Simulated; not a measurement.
The numbers below are computed, except where a source is named.
Ac, configuration [Rn] 6d0.5 7s2 7p0.5 (fractional occupations, a model configuration). Level of theory: Dirac Kohn-Sham, PBE, spin-unpolarised, spherical densities, finite nucleus; open shells are shared between the two j in proportion to 2j + 1; Fermi nuclear charge, rms radius 5.6697 fm (a radial shooting solver on a logarithmic mesh with Libxc functionals).

Unscreened Slater integrals over Kohn-Sham orbitals (hartree). Large and small components are both included.

F0(7p3/2,7p3/2): 0.14374
F2(7p3/2,7p3/2): 0.077535
F0(7p3/2,7p1/2): 0.15288
G2(7p3/2,7p1/2): 0.079238
F0(7p3/2,6d5/2): 0.17242
F2(7p3/2,6d5/2): 0.066216
G1(7p3/2,6d5/2): 0.047525
G3(7p3/2,6d5/2): 0.033606
F0(7p3/2,6d3/2): 0.17400
F2(7p3/2,6d3/2): 0.063642
G1(7p3/2,6d3/2): 0.041283
G3(7p3/2,6d3/2): 0.029964
F0(7p1/2,7p1/2): 0.16466
F0(7p1/2,6d5/2): 0.19209
G3(7p1/2,6d5/2): 0.048771
F0(7p1/2,6d3/2): 0.19434
G1(7p1/2,6d3/2): 0.065330
F0(6d5/2,6d5/2): 0.25982
F2(6d5/2,6d5/2): 0.13296
F4(6d5/2,6d5/2): 0.086831
F0(6d5/2,6d3/2): 0.26665
F2(6d5/2,6d3/2): 0.13645
G2(6d5/2,6d3/2): 0.13618
G4(6d5/2,6d3/2): 0.089051
F0(6d3/2,6d3/2): 0.27409
F2(6d3/2,6d3/2): 0.14076

The calculation behind this took 0.27 s on one thread (processor not recorded).
